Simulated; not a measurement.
Worked example: the barrier

An elementary step of C2H8BN, singlet (C₂H₈BN ([CH3][BH][NH][CH3]) → CH₄BN ([BH][N][CH3]) + CH₄; bonds formed: C2–H5; bonds broken: B1–C2, N3–H5). “Start” is the structure reached by relaxing down from the saddle towards the reactants; PBE0-D4/def2-TZVP structures. The saddle:

B1  (-0.482, -0.492, 0.202)
C2  (0.930, -1.531, 0.671)
N3  (-0.017, 0.660, -0.282)
C4  (-0.690, 1.816, -0.788)
H5  (0.908, -0.344, 0.163)
H6  (-1.491, -1.091, 0.440)
H7  (0.727, -2.409, 0.060)
H8  (0.697, -1.699, 1.721)
H9  (2.013, -1.346, 0.611)
H10  (-0.419, 2.704, -0.209)
H11  (-0.392, 2.013, -1.824)
H12  (-1.784, 1.719, -0.765)
(Å)

Program: an electronic-structure code. Basis: def2-TZVPP and def2-QZVPP. Cores are frozen in the correlated methods.

Energies in eV:

| quantity | saddle | start |
| --- | --- | --- |
| Hartree–Fock, triple zeta (X = 3) | -4339.63327 | -4343.81510 |
| Hartree–Fock, quadruple zeta (X = 4) | -4339.85537 | -4344.03134 |
| MP2 correlation, X = 3 | -19.08154 | -18.31167 |
| MP2 correlation, X = 4 | -20.27438 | -19.49824 |
| CCSD(T) correlation, X = 3 | -20.91419 | -20.25268 |

(1) Work out the barrier at the basis limit: extrapolate Hartree–Fock as E(X) = E∞ + A exp(−7.88 √X) and the MP2 correlation as E(X) = E∞ + B X^−2.97 (the exponents that Neese and Valeev fitted for def2-TZVPP and QZVPP), then add CCSD(T) − MP2 in triple zeta.

T1 diagnostic: at most 0.013.

## Answers

(1) Each step is linear, so take the differences first (saddle − start): Hartree–Fock 4.18183 (X = 3) and 4.17597 (X = 4); MP2 correlation -0.76987 and -0.77614; CCSD(T) correlation -0.66151.
Two points give E∞ = E(4) + w [E(4) − E(3)], with w = 1/(exp(7.88 (2 − √3)) − 1) = 0.1377 for Hartree–Fock and w = 1/((4/3)^2.97 − 1) = 0.7407 for the correlation.
Hartree–Fock: 4.17597 + 0.1377 × (-0.00586) = 4.1752 eV.
MP2 correlation: -0.77614 + 0.7407 × (-0.00627) = -0.7808 eV.
CCSD(T) − MP2: -0.66151 − (-0.76987) = 0.1084 eV.
Sum: 4.1752 + (-0.7808) + 0.1084 = 3.5028 eV, or 80.78 kcal/mol. Plain CCSD(T) in triple zeta gives 3.5203 eV, so the larger basis shifts the result by -0.0175 eV.

Labels in which every atom is bracketed show which atoms are joined, not bond orders.

For scale, one of the runs: CCSD(T)/def2-TZVPP, 236 basis functions, launched by `dft run in.yaml --threads 4 --pin off --events-out ev --progress --plain --max-ram 9574MiB`. The run took 28 s on 4 CPU threads of an Intel Xeon 6975P-C (shared host), with 4.8 GiB of host memory at its peak.
